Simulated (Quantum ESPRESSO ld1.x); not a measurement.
All-electron atom: the francium ion Fr2+ in [Hg] 6p5. Calculated with ld1.x of Quantum ESPRESSO 7.5: Dirac Kohn-Sham, B86b exchange with PBE correlation, spin-unpolarised, spherical densities, point nucleus; open shells fill j = l - 1/2 first.

X-ray form factor f0, the Fourier transform of the density (f0(0) = 85):

sin(theta)/lambda (1/angstrom)  f0 (electrons)
0.05                                    83.981
0.1                                     81.206
0.15                                    77.347
0.2                                     73.102
0.25                                    68.941
0.3                                     65.069
0.4                                     58.249
0.5                                     52.388
0.6                                     47.288
0.8                                     39.089
1                                       32.891
1.25                                    26.823
1.5                                     22.138
2                                       16.397

Run time: the run behind this took 0.91 s on one thread (processor not recorded).
